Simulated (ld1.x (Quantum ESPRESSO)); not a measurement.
PBEsol PAW dataset for Hg (Z = 80), scalar-relativistic all-electron reference.

The input file (ld1.x (Quantum ESPRESSO) 7.5):

```
&input
   title='Hg', zed=80., rel=1, dft='PBESOL', iswitch=3,
   config='[Xe] 4f14 5d10 6s2 6p0',
   nld=2, rlderiv=2.70, eminld=-3.0, emaxld=5.0, deld=0.02
 /
 &inputp
   pseudotype=3, lpaw=.true., tm=.true., lloc=-1, rcloc=2.25,
   nlcc=.true., rcore=1.10,
   which_augfun='GAUSS', rmatch_augfun=1.90,
   file_pseudopw='Hg.UPF', file_wfcaegen='ae.wfc', file_wfcncgen='nc.wfc', file_beta='beta', file_chi='chi', file_wfcusgen='us.wfc'
 /
4
6S  1  0   2.00   0.00  2.00  2.35  0.0
6S  1  0   0.00  -0.20  2.00  2.35  0.0
6P  2  1   0.00   0.00  2.40  2.50  0.0
6P  2  1   0.00   3.80  2.40  2.50  0.0
 &test
   configts(1)='6s2 6p0'
 /
```

Command:

```bash
ld1.x < Hg.in > Hg.out
```

Output (shortened: banner, matrices, multipoles, cross overlaps and the repeated all-electron block are left out):

```
[... start of the log left out ...]
     s(4D/4D) =  1.000000  <r> =   0.4490  <r2> =    0.2329  r(max) =   0.4037
     s(4F/4F) =  1.000000  <r> =   0.4826  <r2> =    0.2811  r(max) =   0.3653
     s(5D/5D) =  1.000000  <r> =   1.5000  <r2> =    2.6897  r(max) =   1.1682
     s(6S/6S) =  1.000000  <r> =   2.6813  <r2> =    8.2718  r(max) =   2.2100
     s(6P/6P) =  1.000000  <r> =   4.5556  <r2> =   25.2674  r(max) =   3.2559

     ------------------------ End of All-electron run ------------------------

     --------------------- Generating PAW atomic setup --------------------

      Generating local potential from pseudized AE potential:
      Matching radius rcloc =   2.2500

      Local pseudo, rcloc= 2.266 Estimated cut-off energy=     4.93 Ry

      Computing core charge for nlcc:

       r > 1.11 : true rho core
       r < 1.11 : rho core = a sin(br)/r    a=  23.28  b=   2.14

      Integrated core pseudo-charge :  22.33
      Wfc-us  6S rcutus= 2.323  Estimated cut-off energy=     8.39 Ry
      Wfc-us  6S rcutus= 2.323  Estimated cut-off energy=     8.87 Ry
      Wfc-us  6P rcutus= 2.504  Estimated cut-off energy=    11.40 Ry
      Wfc-us  6P rcutus= 2.504  Estimated cut-off energy=    20.09 Ry

     Required augmentation: GAUSS   radius:    1.900000
     Message from routine us2paw:
     GAUSS augmentation functions are ususally harder than BESSEL; use BESSEL instead unless you have discontinuity in local potential

 %%%%%%%%%%%%%%%%%%%%%%%%%%%%%%%%%%%%%%%%%%%%%%%%%%%%%%%%%%%%%%%%%%%%%%%%%%%%%%
     Error in routine new_paw_hamiltonian (1):
     negative rho
 %%%%%%%%%%%%%%%%%%%%%%%%%%%%%%%%%%%%%%%%%%%%%%%%%%%%%%%%%%%%%%%%%%%%%%%%%%%%%%

     stopping ...
```

The run stopped because the spherical valence density built from the smooth waves and the augmentation charge turned negative at some radius.

The run took about 0.18 s on one core of a shared server CPU.
